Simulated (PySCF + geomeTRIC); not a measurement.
Level of theory: PySCF + geomeTRIC with PBE0-D4/def2-TZVP. In this run the bonds changed from the drawn structure [SiH2]=C1C=[SiH]1. fastk is a local helper that only speeds up exchange builds. No frequencies were computed at this level; a stability line speaks of the orbitals, not of the geometry.

```python
import json, numpy as np
from pyscf import gto, dft
from fastk import lowrank_exchange
atoms = """
Si    -1.581651     0.549971     0.088012
C      0.031578     0.294686    -0.637574
C      1.267842     0.657163    -0.050773
Si     1.054887    -1.122939    -0.226448
H     -1.477112     0.668751     1.565205
H     -2.461202    -0.610439    -0.200790
H      1.391178     1.176240     0.888299
H      1.774479    -1.613433    -1.425932
"""
def scf(charge, spin, dm0=None):
    mol = gto.M(atom=atoms, basis='def2-tzvp', ecp={}, charge=charge, spin=spin, verbose=3, max_memory=3780)
    mf = dft.KS(mol, xc='pbe0').density_fit(auxbasis="def2-universal-jkfit")
    mf.disp = 'd4'
    mf.grids.level = 3
    mf.conv_tol = 1e-8
    mf.max_cycle = 60
    mf.kernel(dm0)
    if not mf.converged:
        mf = mf.newton().run(mf.mo_coeff, mf.mo_occ).undo_soscf()
    return mf
mf = scf(0, 0)
from pyscf.geomopt.geometric_solver import kernel as optimize
path = []
done, mol = optimize(mf, maxsteps=80, assert_convergence=False, callback=lambda env: path.append((env["energy"], bool(env["g_scanner"].converged))))
res = dict(converged=bool(done and path[-1][1]), energy=path[-1][0], path=[e for e, c in path], xyz=mol.atom_coords(unit="Angstrom").tolist(), nao=mol.nao)
json.dump(res, open("result.json", "w"))
```

Output:

```
converged SCF energy = -657.058282643657
Geometry optimization cycle 1
converged SCF energy = -657.058282644527
cycle 1: E = -657.058282645  dE = -657.058  norm(grad) = 0.144199
Geometry optimization cycle 2
converged SCF energy = -657.083156891558
cycle 2: E = -657.083156892  dE = -0.0248742  norm(grad) = 0.0899718
Geometry optimization cycle 3
converged SCF energy = -657.102608479744
cycle 3: E = -657.10260848  dE = -0.0194516  norm(grad) = 0.0846535
Geometry optimization cycle 4
converged SCF energy = -657.124119448766
cycle 4: E = -657.124119449  dE = -0.021511  norm(grad) = 0.107077
Geometry optimization cycle 5
converged SCF energy = -657.145737695835
cycle 5: E = -657.145737696  dE = -0.0216182  norm(grad) = 0.0632801
Geometry optimization cycle 6
converged SCF energy = -657.15347323234
cycle 6: E = -657.153473232  dE = -0.00773554  norm(grad) = 0.0481628
Geometry optimization cycle 7
converged SCF energy = -657.1593843849
cycle 7: E = -657.159384385  dE = -0.00591115  norm(grad) = 0.0641798
Geometry optimization cycle 8
converged SCF energy = -657.163597243281
cycle 8: E = -657.163597243  dE = -0.00421286  norm(grad) = 0.0637417
Geometry optimization cycle 9
converged SCF energy = -657.172215671996
cycle 9: E = -657.172215672  dE = -0.00861843  norm(grad) = 0.0632438
Geometry optimization cycle 10
converged SCF energy = -657.117146053946
cycle 10: E = -657.117146054  dE = 0.0550696  norm(grad) = 0.306137
Geometry optimization cycle 11
converged SCF energy = -657.178313491716
cycle 11: E = -657.178313492  dE = -0.0611674  norm(grad) = 0.0731036
Geometry optimization cycle 12
converged SCF energy = -657.178018451802
cycle 12: E = -657.178018452  dE = 0.00029504  norm(grad) = 0.0807557
Geometry optimization cycle 13
converged SCF energy = -657.183678101842
cycle 13: E = -657.183678102  dE = -0.00565965  norm(grad) = 0.0501062
Geometry optimization cycle 14
converged SCF energy = -657.184444045946
cycle 14: E = -657.184444046  dE = -0.000765944  norm(grad) = 0.0663728
Geometry optimization cycle 15
converged SCF energy = -657.187976549489
cycle 15: E = -657.187976549  dE = -0.0035325  norm(grad) = 0.0412291
Geometry optimization cycle 16
converged SCF energy = -657.18975715968
cycle 16: E = -657.18975716  dE = -0.00178061  norm(grad) = 0.0387415
Geometry optimization cycle 17
converged SCF energy = -657.192254182485
cycle 17: E = -657.192254182  dE = -0.00249702  norm(grad) = 0.032654
Geometry optimization cycle 18
converged SCF energy = -657.193678446831
cycle 18: E = -657.193678447  dE = -0.00142426  norm(grad) = 0.0276834
Geometry optimization cycle 19
converged SCF energy = -657.194147839694
cycle 19: E = -657.19414784  dE = -0.000469393  norm(grad) = 0.0305999
Geometry optimization cycle 20
converged SCF energy = -657.195819866402
cycle 20: E = -657.195819866  dE = -0.00167203  norm(grad) = 0.0244338
Geometry optimization cycle 21
converged SCF energy = -657.197150416224
cycle 21: E = -657.197150416  dE = -0.00133055  norm(grad) = 0.0165617
Geometry optimization cycle 22
converged SCF energy = -657.198180989993
cycle 22: E = -657.19818099  dE = -0.00103057  norm(grad) = 0.0125804
Geometry optimization cycle 23
converged SCF energy = -657.198609221259
cycle 23: E = -657.198609221  dE = -0.000428231  norm(grad) = 0.00357684
Geometry optimization cycle 24
converged SCF energy = -657.198661742575
cycle 24: E = -657.198661743  dE = -5.25213e-05  norm(grad) = 0.00249692
Geometry optimization cycle 25
converged SCF energy = -657.198676387057
cycle 25: E = -657.198676387  dE = -1.46445e-05  norm(grad) = 0.00137377
Geometry optimization cycle 26
converged SCF energy = -657.198680624584
cycle 26: E = -657.198680625  dE = -4.23753e-06  norm(grad) = 0.000987346
Geometry optimization cycle 27
converged SCF energy = -657.198684956058
cycle 27: E = -657.198684956  dE = -4.33147e-06  norm(grad) = 0.000331386
Geometry optimization cycle 28
converged SCF energy = -657.198685235619
cycle 28: E = -657.198685236  dE = -2.79561e-07  norm(grad) = 0.000155831
<class 'geometric.internal.Distance'> : 8
<class 'geometric.internal.Angle'> : 12
<class 'geometric.internal.Dihedral'> : 13
<class 'geometric.internal.TranslationX'> : 1
<class 'geometric.internal.TranslationY'> : 1
<class 'geometric.internal.TranslationZ'> : 1
<class 'geometric.internal.RotationA'> : 1
<class 'geometric.internal.RotationB'> : 1
<class 'geometric.internal.RotationC'> : 1
Step    0 : Gradient = 5.098e-02/1.066e-01 (rms/max) Energy = -657.0582826445
Step    1 : Displace = 9.163e-02/1.361e-01 (rms/max) Trust = 1.000e-01 (=) Grad = 3.181e-02/5.910e-02 (rms/max) E (change) = -657.0831568916 (-2.487e-02) Quality = 1.258
Step    2 : Displace = 1.290e-01/1.860e-01 (rms/max) Trust = 1.414e-01 (+) Grad = 2.993e-02/5.706e-02 (rms/max) E (change) = -657.1026084797 (-1.945e-02) Quality = 0.992
Step    3 : Displace = 2.010e-01/3.103e-01 (rms/max) Trust = 2.000e-01 (+) Grad = 3.786e-02/8.171e-02 (rms/max) E (change) = -657.1241194488 (-2.151e-02) Quality = 1.082
Step    4 : Displace = 2.954e-01/4.792e-01 (rms/max) Trust = 2.828e-01 (+) Grad = 2.237e-02/5.290e-02 (rms/max) E (change) = -657.1457376958 (-2.162e-02) Quality = 0.899
Step    5 : Displace = 1.061e-01/1.879e-01 (rms/max) Trust = 3.000e-01 (+) Grad = 1.703e-02/3.702e-02 (rms/max) E (change) = -657.1534732323 (-7.736e-03) Quality = 1.487
Step    6 : Displace = 1.553e-01/2.430e-01 (rms/max) Trust = 3.000e-01 (=) Grad = 2.269e-02/4.371e-02 (rms/max) E (change) = -657.1593843849 (-5.911e-03) Quality = 1.097
Step    7 : Displace = 5.139e-02/8.980e-02 (rms/max) Trust = 3.000e-01 (=) Grad = 2.254e-02/4.428e-02 (rms/max) E (change) = -657.1635972433 (-4.213e-03) Quality = 2.124
Step    8 : Displace = 7.624e-02/1.034e-01 (rms/max) Trust = 3.000e-01 (=) Grad = 2.236e-02/4.592e-02 (rms/max) E (change) = -657.1722156720 (-8.618e-03) Quality = 2.029
Step    9 : Displace = 2.878e-01/4.103e-01 (rms/max) Trust = 3.000e-01 (=) Grad = 1.082e-01/2.142e-01 (rms/max) E (change) = -657.1171460539 (+5.507e-02) Quality = -2.075
Step   10 : Displace = 1.423e-01/1.911e-01 (rms/max) Trust = 1.439e-01 (x) Grad = 2.585e-02/4.486e-02 (rms/max) E (change) = -657.1783134917 (-6.098e-03) Quality = 0.432
Step   11 : Displace = 1.512e-01/2.475e-01 (rms/max) Trust = 1.439e-01 (=) Grad = 2.855e-02/5.791e-02 (rms/max) E (change) = -657.1780184518 (+2.950e-04) Quality = -0.029
Step   12 : Displace = 7.149e-02/1.396e-01 (rms/max) Trust = 7.194e-02 (-) Grad = 1.772e-02/4.117e-02 (rms/max) E (change) = -657.1836781018 (-5.660e-03) Quality = 0.798
Step   13 : Displace = 1.056e-01/1.555e-01 (rms/max) Trust = 1.017e-01 (+) Grad = 2.347e-02/4.696e-02 (rms/max) E (change) = -657.1844440459 (-7.659e-04) Quality = 0.159
Step   14 : Displace = 5.017e-02/7.498e-02 (rms/max) Trust = 5.087e-02 (-) Grad = 1.458e-02/3.456e-02 (rms/max) E (change) = -657.1879765495 (-3.533e-03) Quality = 0.910
Step   15 : Displace = 7.218e-02/1.633e-01 (rms/max) Trust = 7.194e-02 (+) Grad = 1.370e-02/3.149e-02 (rms/max) E (change) = -657.1897571597 (-1.781e-03) Quality = 1.189
Step   16 : Displace = 7.657e-02/1.153e-01 (rms/max) Trust = 1.017e-01 (+) Grad = 1.154e-02/2.306e-02 (rms/max) E (change) = -657.1922541825 (-2.497e-03) Quality = 1.092
Step   17 : Displace = 3.255e-02/4.518e-02 (rms/max) Trust = 1.439e-01 (+) Grad = 9.788e-03/1.722e-02 (rms/max) E (change) = -657.1936784468 (-1.424e-03) Quality = 1.248
Step   18 : Displace = 7.703e-02/1.371e-01 (rms/max) Trust = 2.035e-01 (+) Grad = 1.082e-02/1.819e-02 (rms/max) E (change) = -657.1941478397 (-4.694e-04) Quality = 0.275
Step   19 : Displace = 6.699e-02/1.196e-01 (rms/max) Trust = 2.035e-01 (=) Grad = 8.639e-03/1.501e-02 (rms/max) E (change) = -657.1958198664 (-1.672e-03) Quality = 0.825
Step   20 : Displace = 3.492e-02/6.481e-02 (rms/max) Trust = 2.878e-01 (+) Grad = 5.855e-03/1.039e-02 (rms/max) E (change) = -657.1971504162 (-1.331e-03) Quality = 1.291
Step   21 : Displace = 4.713e-02/8.004e-02 (rms/max) Trust = 3.000e-01 (+) Grad = 4.448e-03/8.473e-03 (rms/max) E (change) = -657.1981809900 (-1.031e-03) Quality = 1.162
Step   22 : Displace = 3.695e-02/4.947e-02 (rms/max) Trust = 3.000e-01 (=) Grad = 1.265e-03/2.238e-03 (rms/max) E (change) = -657.1986092213 (-4.282e-04) Quality = 1.102
Step   23 : Displace = 1.447e-02/2.089e-02 (rms/max) Trust = 3.000e-01 (=) Grad = 8.828e-04/1.472e-03 (rms/max) E (change) = -657.1986617426 (-5.252e-05) Quality = 0.848
Step   24 : Displace = 4.801e-03/7.617e-03 (rms/max) Trust = 3.000e-01 (=) Grad = 4.857e-04/1.104e-03 (rms/max) E (change) = -657.1986763871 (-1.464e-05) Quality = 1.021
Step   25 : Displace = 1.145e-03/1.739e-03 (rms/max) Trust = 3.000e-01 (=) Grad = 3.491e-04/8.050e-04 (rms/max) E (change) = -657.1986806246 (-4.238e-06) Quality = 1.593
Step   26 : Displace = 1.998e-03/3.832e-03 (rms/max) Trust = 3.000e-01 (=) Grad = 1.172e-04/2.181e-04 (rms/max) E (change) = -657.1986849561 (-4.331e-06) Quality = 1.042
Step   27 : Displace = 7.621e-04/1.282e-03 (rms/max) Trust = 3.000e-01 (=) Grad = 5.509e-05/8.639e-05 (rms/max) E (change) = -657.1986852356 (-2.796e-07) Quality = 0.965
Converged! =D
```

Cost: very roughly 7 core-minutes.
